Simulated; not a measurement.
Gas-phase electronic energies from the program, PBE0-D4/def2-TZVP geometries. CCSD(T)/CBS adds triple-zeta CCSD(T) − MP2 to the extrapolated MP2 energy (def2 sets, frozen cores). This one scheme is used for every species. For Ge outer-core shells are correlated without core-valence functions, which leaves a few kJ/mol of doubt a bond. Scalar relativity is left out up to krypton. One conformer a species, not always the lowest.

`[CH3][GeH2][SH]` + `BO` → `B[O][GeH2][CH3]` + H₂S  (ligand exchange at a Ge–S bond)

`[CH3][GeH2][SH]`:

```xyz
9

C    -0.593   -1.163    0.490
Ge   -0.134    0.515   -0.380
S     1.973    0.942    0.217
H    -1.618   -1.443    0.244
H    -0.506   -1.059    1.572
H     0.079   -1.954    0.154
H    -1.042    1.667    0.090
H    -0.218    0.403   -1.914
H     2.058    2.092   -0.471
```

`BO`:

Z-matrix (Å, degrees):
```
B
O 1 1.348
H 1 1.196 2 116.8
H 1 1.202 2 120.7 3 -180.0
H 2 0.961 1 113.5 3 180.0
```

`B[O][GeH2][CH3]`:

Cartesian coordinates in Å:
```
B 0.935 -1.142 1.412
O 1.346 -0.031 0.791
Ge 0.474 0.937 -0.458
C -1.264 0.166 -0.842
H -0.142 -1.634 1.174
H 1.672 -1.640 2.221
H 0.376 2.347 0.146
H 1.409 0.926 -1.678
H -1.763 0.776 -1.598
H -1.882 0.144 0.055
H -1.160 -0.849 -1.223
```

H₂S:

Cartesian coordinates in Å:
```
S 0.421 0.426 0.158
H -0.392 -0.380 0.856
H -0.029 -0.046 -1.014
```

| species | CCSD(T)/CBS(def2) energy (Eh) |
| --- | --- |
| `[CH3][GeH2][SH]` | -2515.57584 |
| `BO` | -101.80414 |
| `B[O][GeH2][CH3]` | -2218.40047 |
| H₂S | -398.97279 |

Problem. Work out ΔE.

Solution. ΔE = (-2218.40047) + (-398.97279) − (-2515.57584) − (-101.80414) = 0.00672 Eh = +17.6 kJ/mol.

Largest T1 diagnostic among the species: 0.014.

Wall-clock times of runs on species here (3 to 11 atoms): PBE0-D4/def2-TZVP relaxation (4 runs), 0.6 to 46 s each on 2 to 4 threads; PBE0-D4/def2-TZVP vibrational analysis (3 runs), 2.9 to 91 s each on 2 threads. They ran on AMD EPYC 7R13 or Arm Neoverse V1 (where recorded). Some hosts were shared, and the program was a development build.
